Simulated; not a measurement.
Exchange energies: the exact (Fock) value of the Kohn-Sham orbitals and density-functional approximations, in hartree. Species: Am [Rn] 5f7 7s2; Mc [Rn] 5f14 6d10 7s2 7p3; C3+ [He] 2s1; F6+ [He] 2s1. Method: non-relativistic Kohn-Sham, exchange-only PBE, spin-polarised, spherical densities, point nucleus; computed with a radial shooting solver on a logarithmic mesh with Libxc functionals. Every spin shell is full or empty, so the densities are truly spherical. Functionals are evaluated on that one density, not self-consistently.

\begin{tabular}{lrrrr}
functional & Am & Mc & C3+ & F6+ \\ \hline
exact & -454.699 & -620.386 & -3.94063 & -6.10849 \\
LDA & -438.73 & -600.18 & -3.4162 & -5.2990 \\
PW91 & -454.92 & -620.36 & -3.9030 & -6.0468 \\
AM05 & -439.49 & -601.04 & -3.5314 & -5.4757 \\
B86b & -454.67 & -619.97 & -3.9261 & -6.0826 \\
G96 & -456.88 & -623.14 & -3.9366 & -6.1003 \\
EV93 & -452.22 & -616.48 & -4.1142 & -6.3690 \\
APBE & -455.70 & -621.25 & -3.9522 & -6.1225 \\
SCAN & -454.78 & -619.91 & -3.9367 & -6.0983 \\
MS2 & -451.67 & -615.95 & -3.9579 & -6.1322 \\
\end{tabular}

Run times: 4 timed runs behind this took 0.12 to 0.55 s of wall time each, on one thread (processor not recorded).
